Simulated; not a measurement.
The plutonium ion Pu71+, configuration [Ar] 3d5.

Calculated with a radial shooting solver on a logarithmic mesh with Libxc functionals: Dirac Kohn-Sham, exchange-only PBE, spin-unpolarised, spherical densities, finite nucleus; open shells fill j = l - 1/2 first; Fermi nuclear charge, rms radius 5.8948 fm.

Energy parts (eV):
| part | energy |
|---|---|
| total | -658530.75 |
| kinetic | 843903.07 |
| electron-nucleus | -1572451.75 |
| Hartree | 77890.80 |
| exchange | -7872.87 |

Orbitals (lengths in bohr, moments of r in powers of bohr):
| orbital | occ. | eigenvalue (eV) | <1/r> | <r> |
|---|---|---|---|---|
| 1s1/2 | 2 | -127368.8 | 127.3 | 0.01323 |
| 2s1/2 | 2 | -28308.55 | 32.51 | 0.05444 |
| 2p1/2 | 2 | -27574.25 | 32.47 | 0.04391 |
| 2p3/2 | 4 | -23270.61 | 23.49 | 0.05425 |
| 3s1/2 | 2 | -10695.07 | 12.33 | 0.1372 |
| 3p1/2 | 2 | -10389.98 | 12.24 | 0.1280 |
| 3p3/2 | 4 | -9293.915 | 9.829 | 0.1445 |
| 3d3/2 | 4 | -8857.959 | 9.690 | 0.1234 |
| 3d5/2 | 1 | -8628.410 | 9.213 | 0.1283 |

The highest occupied level is 3d5/2 at -8628.4 eV. Summed over all electrons, <r^2> = 0.2953 bohr^2, which gives a Langevin (diamagnetic) susceptibility term of -0.234 x 10^-6 cm^3/mol. For comparison, the ionisation energy in NIST's Atomic Spectra Database is 8710 eV (theoretical). In exact Kohn-Sham theory the highest level is minus the ionisation energy; the functional's error, spin-orbit coupling or QED terms that a run lacks, the filling of open shells and the uncertainty of a tabulated value can all part the two. The electron density at the nucleus is 7.183e+06 e/bohr^3.

Beside tabulated values, note that spin-unpolarised runs miss the spin-polarisation part of the exchange energy of open shells.

Run time: the run behind this took 0.09 s (wall time) on one thread (processor not recorded).
